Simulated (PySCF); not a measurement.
## Pauling's electronegativity from computed bond energies: partners of Cs

CCSD(T) in PySCF with def2-SVP on every atom (core potentials on Rb, Cs, At), for the lowest determinant that a PBE0 search found; no spin–orbit coupling. De of Cs2 is 0.35 eV.

```csv
B,De(B₂) (eV),De(CsB) (eV)
K,0.51,0.45
At,1.36,2.99
F,1.27,4.18
Rb,0.35,0.36
```

Task: With Δ = De(CsB) − [De(Cs₂) + De(B₂)]/2, give Δ and the electronegativity difference √(Δ/eV).

Result: 

```csv
B,Δ (eV),√Δ
K,0.02,0.14
At,2.13,1.46
F,3.37,1.84
Rb,0.01,0.10
```

The rule was made for single bonds and measured bond energies; here it is fed with computed well depths. With the arithmetic mean Δ turns negative when the two homonuclear bonds differ much, as for alkali hydrides.

Correlated steps freeze the inner cores (0 to 10 orbitals); shallow outer-core shells are correlated. Weak bonds: Cs2, CsK, CsRb, Rb2. Basis-set superposition, not corrected here, can be much of De in a small basis, most of all at correlated wavefunction levels. These are scalar-relativistic numbers at best; spin–orbit coupling would shift them, the dissociation energy most. Where the molecule has an RHF reference, its open-shell atoms are computed with UHF.
